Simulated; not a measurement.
All-electron atom: Tb I in [Kr] 4d10 4f9 5s2 5p5.5 6s2 7s0.5 (fractional occupations, a model configuration). Calculated with a radial shooting solver on a logarithmic mesh with Libxc functionals: scalar-relativistic Kohn-Sham, LDA (Slater exchange, Perdew-Wang correlation), spin-polarised, spherical densities, finite nucleus; open shells are filled with parallel spins first (spin-orbit coupling, left out, can overturn this in heavy ions); Fermi nuclear charge, rms radius 5.06 fm.

Local quantities along the radius. ELF = 1/(1 + alpha^2) is the electron localisation function; alpha = (tau - tau_W)/tau_unif compares the Pauli kinetic energy density with that of the uniform gas (summed over spins); 4 pi r^2 rho is in e/bohr. tau is taken from the large components.

r (bohr)    ELF       alpha  4 pi r^2 rho
0.001286  0.999     0.02456         6.583
0.0018    0.999     0.02641         11.13
0.002518  0.999     0.02991         18.30
0.003552  0.999     0.03642         29.30
0.004971  0.998     0.04821         43.99
0.007011  0.995     0.07235         61.85
0.009811  0.985      0.1250         78.03
0.01384   0.935      0.2628         86.68
0.01937   0.718      0.6274         83.65
0.0271    0.375       1.291         76.99
0.03823   0.392       1.245         85.00
0.05349   0.677      0.6901         108.3
0.07546   0.710      0.6394         112.8
0.1056    0.391       1.248         90.70
0.1478    0.475       1.052         93.49
0.2084    0.742      0.5903         98.27
0.2916    0.380       1.276         56.70
0.4114    0.417       1.181         46.75
0.5757    0.721      0.6225         49.32
0.8056    0.446       1.115         25.84
1.136     0.393       1.242         13.04
1.59      0.558      0.8902         7.149
2.243     0.217       1.901         2.390
3.139     0.209       1.948        0.9747
4.427     0.749      0.5789        0.4721
6.195     0.048       4.476        0.1285
8.669     0.319       1.460       0.06739
12.23     0.998     0.04386       0.04805
17.11     1.000    0.001892       0.01020
24.14     1.000  0.00008030     0.0003965

On this mesh the ELF has minima near r = 0.032, 0.12, 0.34, 0.96, 2.7, 7.3 bohr, which separate the shells, and maxima near 0.063 (0.74), 0.21 (0.74), 0.58 (0.72), 1.6 (0.56), 4.4 (0.75).

Self-consistent cycle (total energy in hartree, residual of the potential): 1: -11699.24928, 2e+00; 2: -11699.81118, 1e+00; 3: -11699.98872, 5e-01; 4: -11699.99049, 5e-02; 5: -11699.99089, 3e-02; 6: -11699.99085, 7e-02; 7: -11699.99181, 3e-03; 8: -11699.99180, 6e-03; 9: -11699.99181, 5e-05; 10: -11699.99181, 2e-04; 11: -11699.99181, 4e-05; 12: -11699.99181, 1e-05; 13: -11699.99181, 2e-07; 14: -11699.99181, 1e-07; 15: -11699.99181, 3e-09.

Timing: the calculation behind this took 0.29 s on one thread of Arm Neoverse V2. The host was shared with other jobs, which can slow a run.
